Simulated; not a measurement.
Neutral bohrium, configuration [Rn] 5f14 6d5 7s2.

Method: scalar-relativistic Kohn-Sham, PBEsol, spin-polarised, spherical densities, point nucleus; open shells are filled with parallel spins first (spin-orbit coupling, left out, can overturn this in heavy ions); computed with a radial shooting solver on a logarithmic mesh with Libxc functionals.

Energy parts (hartree):
part                        energy
total                  -41559.8561
kinetic                 53634.7892
electron-nucleus      -109586.5383
Hartree                 15009.1874
exchange-correlation     -617.2945

Orbitals (lengths in bohr, moments of r in powers of bohr; <r^-3> diverges for s and p1/2):
\begin{tabular}{lrrr}
orbital & occ. & eigenvalue (hartree) & <r^-3> \\ \hline
1s down & 1 & -6274.605 & - \\
1s up & 1 & -6274.605 & - \\
2s up & 1 & -1249.276 & - \\
2s down & 1 & -1249.272 & - \\
2p up & 3 & -962.9075 & 93430 \\
2p down & 3 & -962.9040 & 93430 \\
3s up & 1 & -330.1025 & - \\
3s down & 1 & -330.1011 & - \\
3p up & 3 & -253.2847 & 24110 \\
3p down & 3 & -253.2833 & 24110 \\
3d up & 5 & -203.0901 & 2256 \\
3d down & 5 & -203.0874 & 2256 \\
4s up & 1 & -91.57712 & - \\
4s down & 1 & -91.57399 & - \\
4p up & 3 & -66.72635 & 6849 \\
4p down & 3 & -66.72347 & 6849 \\
4d up & 5 & -47.60635 & 600.1 \\
4d down & 5 & -47.60292 & 600.2 \\
4f up & 7 & -29.16880 & 140.3 \\
4f down & 7 & -29.16559 & 140.3 \\
5s up & 1 & -22.46266 & - \\
5s down & 1 & -22.45529 & - \\
5p up & 3 & -14.32466 & 1881 \\
5p down & 3 & -14.31826 & 1881 \\
5d up & 5 & -7.53323 & 142.2 \\
5d down & 5 & -7.52673 & 142.2 \\
6s up & 1 & -3.61695 & - \\
6s down & 1 & -3.58098 & - \\
6p up & 3 & -1.62605 & 318.2 \\
6p down & 3 & -1.55398 & 329.1 \\
5f up & 7 & -1.31938 & 21.41 \\
5f down & 7 & -1.30134 & 21.65 \\
7s up & 1 & -0.29848 & - \\
7s down & 1 & -0.21706 & - \\
6d up & 5 & -0.19445 & 10.52 \\
6d down & 0 & -0.09873 & 10.02 \\
\end{tabular}

The highest occupied level is 6d up at -5.291 eV. For comparison, the ionisation energy in NIST's Atomic Spectra Database is 7.7 eV (semi-empirical). In exact Kohn-Sham theory the highest level is minus the ionisation energy, but local and semilocal functionals leave it too shallow, through self-interaction and a potential that decays too fast; potentials with the right tail come closer. Spin moment in Bohr magnetons: 5. The density falls to 0.001 e/bohr^3 at r = 4.68 bohr.

The run behind this took 0.42 s of wall time on one thread (processor not recorded).
